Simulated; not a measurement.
Values are calculated unless marked as measured or tabulated.
Cn, configuration [Rn] 5f14 6d10 7s2 (a chosen configuration; the ground configuration is not known). Level of theory: scalar-relativistic Kohn-Sham, SCAN, spin-polarised, spherical densities, finite nucleus; meta-GGA in the generalised Kohn-Sham scheme; Fermi nuclear charge, rms radius 6.07 fm (estimated from 0.836 A^(1/3) + 0.57 fm) (a radial shooting solver on a logarithmic mesh with Libxc functionals).

Unscreened Slater integrals over Kohn-Sham orbitals (hartree). They are taken over the spin-up orbitals.

\begin{tabular}{lr}
integral & value \\ \hline
F0(6d,6d) & 0.51895 \\
F2(6d,6d) & 0.27131 \\
F4(6d,6d) & 0.18014 \\
F0(6d,7s) & 0.41542 \\
G2(6d,7s) & 0.14433 \\
F0(6d,6p) & 0.60605 \\
F2(6d,6p) & 0.29207 \\
G1(6d,6p) & 0.32448 \\
G3(6d,6p) & 0.20416 \\
F0(6d,5f) & 0.65907 \\
F2(6d,5f) & 0.18945 \\
F4(6d,5f) & 0.092953 \\
G1(6d,5f) & 0.061341 \\
G3(6d,5f) & 0.055773 \\
G5(6d,5f) & 0.045236 \\
F0(7s,7s) & 0.36557 \\
F0(7s,6p) & 0.44922 \\
G1(7s,6p) & 0.047680 \\
F0(7s,5f) & 0.47005 \\
G3(7s,5f) & 0.017839 \\
F0(6p,6p) & 0.76900 \\
F2(6p,6p) & 0.42277 \\
F0(6p,5f) & 0.90318 \\
F2(6p,5f) & 0.36356 \\
G2(6p,5f) & 0.17136 \\
G4(6p,5f) & 0.13742 \\
F0(5f,5f) & 1.2723 \\
F2(5f,5f) & 0.64948 \\
F4(5f,5f) & 0.43387 \\
F6(5f,5f) & 0.32286 \\
\end{tabular}

Timing: the run behind this took 0.46 s (wall time) on one thread of Arm Neoverse N1. The host was shared with other jobs.
